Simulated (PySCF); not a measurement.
# Level sweep

C₃H₁₁FSi₂.
SMILES: `[SiH3]C([C@@H](F)C)[SiH3]`

PySCF, dipoles from the SCF density, polarisabilities from static response with core orbitals frozen. One conformer (not necessarily the lowest) at the PBE0-D3(BJ)/def2-SVP geometry, without solvent, vibrations or thermal averaging.

The anisotropy is √(½[(α1 − α2)² + (α2 − α3)² + (α3 − α1)²]).

```
              level  μ (D)  α (au)  anisotropy (au)
      LDA/def2-SVPD  1.425   99.30            18.57
      PBE/def2-SVPD  1.382   96.88            17.97
    B3LYP/def2-SVPD  1.477   93.39            16.27
     PBE0/def2-SVPD  1.462   93.05            16.37
BHandHLYP/def2-SVPD  1.564   89.74            14.78
CAM-B3LYP/def2-SVPD  1.525   92.05            15.40
  wB97X-D/def2-SVPD  1.487   92.06            15.37
  LC-wPBE/def2-SVPD  1.516   90.27            14.88
       HF/def2-SVPD  1.640   85.71            12.97
        PBE0/6-31G*  1.315   76.64            14.25
       PBE0/6-31+G*  1.517   86.06            14.35
      PBE0/def2-SVP  1.375   81.85            13.55
   PBE0/aug-cc-pVDZ  1.427   94.79            16.64
     PBE0/def2-TZVP  1.383   90.12            15.93
```

The dipole runs from 1.31 D (PBE0/6-31G*) to 1.64 D (HF/def2-SVPD). No reference polarisability is at hand; against PBE0 in the largest diffuse basis at hand (aug-cc-pVDZ) the other PBE0 rows deviate by 6-31G* -19%, 6-31+G* -9%, def2-SVP -14%, def2-SVPD -2%, def2-TZVP -5%. In one basis (def2-SVPD) the functionals order the polarisability from HF (lowest) to LDA (highest), a spread of 16%. With PBE0 the polarisability is 82.87 au without diffuse functions (mean of 6-31G*, def2-SVP and def2-TZVP) and 91.30 au with them (mean of 6-31+G*, def2-SVPD and aug-cc-pVDZ).

Run times: 14 timed runs behind this (inputs of 17 atoms) needed 13 s to 4.9 min of wall time each (median 2.6 min), on one thread (processor not recorded). Among them: TDDFT PBE0/6-31G*, 13 s; TDDFT PBE0/def2-TZVP, 46 s; TDDFT PBE0/aug-cc-pVDZ, 53 s; TDDFT PBE/def2-SVPD, 2.8 min; TDDFT wB97X-D/def2-SVPD, 3.2 min; TDDFT B3LYP/def2-SVPD, 4.9 min. Each time covers all that its run computed.
